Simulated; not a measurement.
The tungsten ion W3+, 71 electrons, occupied as [Xe] 4f14 5d2 6d1 (not the ground configuration).

All-electron calculation, Dirac Kohn-Sham, PBEsol, spin-unpolarised, spherical densities, finite nucleus; open shells are shared between the two j in proportion to 2j + 1; Fermi nuclear charge, rms radius 5.3658 fm. Program: a radial shooting solver on a logarithmic mesh with Libxc functionals.

Energy parts (hartree):
part                       energy
total                 -16155.9793
kinetic                18192.2092
electron-nucleus      -40259.3720
Hartree                 6230.2963
exchange-correlation    -319.1129

Orbitals (lengths in bohr, moments of r in powers of bohr; <r^-3> diverges for s and p1/2):
\begin{tabular}{lrrrr}
orbital & occ. & eigenvalue (hartree) & <r^-3> & small-component weight \\ \hline
1s1/2 & 2 & -2549.770 & - & 7.78e-02 \\
2s1/2 & 2 & -440.9328 & - & 1.76e-02 \\
2p1/2 & 2 & -421.8479 & - & 1.77e-02 \\
2p3/2 & 4 & -372.1662 & 16320 & 1.60e-02 \\
3s1/2 & 2 & -102.5614 & - & 5.80e-03 \\
3p1/2 & 2 & -94.03423 & - & 5.75e-03 \\
3p3/2 & 4 & -83.29246 & 3691 & 5.25e-03 \\
3d3/2 & 4 & -68.88482 & 638.3 & 5.14e-03 \\
3d5/2 & 6 & -66.54775 & 542.9 & 5.00e-03 \\
4s1/2 & 2 & -22.20266 & - & 1.91e-03 \\
4p1/2 & 2 & -18.66317 & - & 1.82e-03 \\
4p3/2 & 4 & -16.17079 & 856.5 & 1.63e-03 \\
4d3/2 & 4 & -10.34623 & 129.8 & 1.44e-03 \\
4d5/2 & 6 & -9.88694 & 108.0 & 1.39e-03 \\
4f5/2 & 6 & -2.59598 & 19.69 & 9.85e-04 \\
4f7/2 & 8 & -2.51346 & 18.76 & 9.63e-04 \\
5s1/2 & 2 & -4.21698 & - & 4.33e-04 \\
5p1/2 & 2 & -3.15490 & - & 3.61e-04 \\
5p3/2 & 4 & -2.77919 & 127.6 & 3.13e-04 \\
5d3/2 & 0.8 & -1.36731 & 11.37 & 1.77e-04 \\
5d5/2 & 1.2 & -1.32789 & 9.379 & 1.70e-04 \\
6d3/2 & 0.4 & -0.54488 & 1.968 & 3.77e-05 \\
6d5/2 & 0.6 & -0.53793 & 1.681 & 3.72e-05 \\
\end{tabular}

The highest occupied level is 6d5/2 at -14.638 eV. Summed over all electrons, <r^2> = 51.56 bohr^2, which gives a Langevin (diamagnetic) susceptibility term of -40.8 x 10^-6 cm^3/mol.

Run on one thread of a shared host, so times are rough (Arm Neoverse V2): 0.17 s of CPU time, 0.17 s wall, 15 iterations on 2259 mesh points.
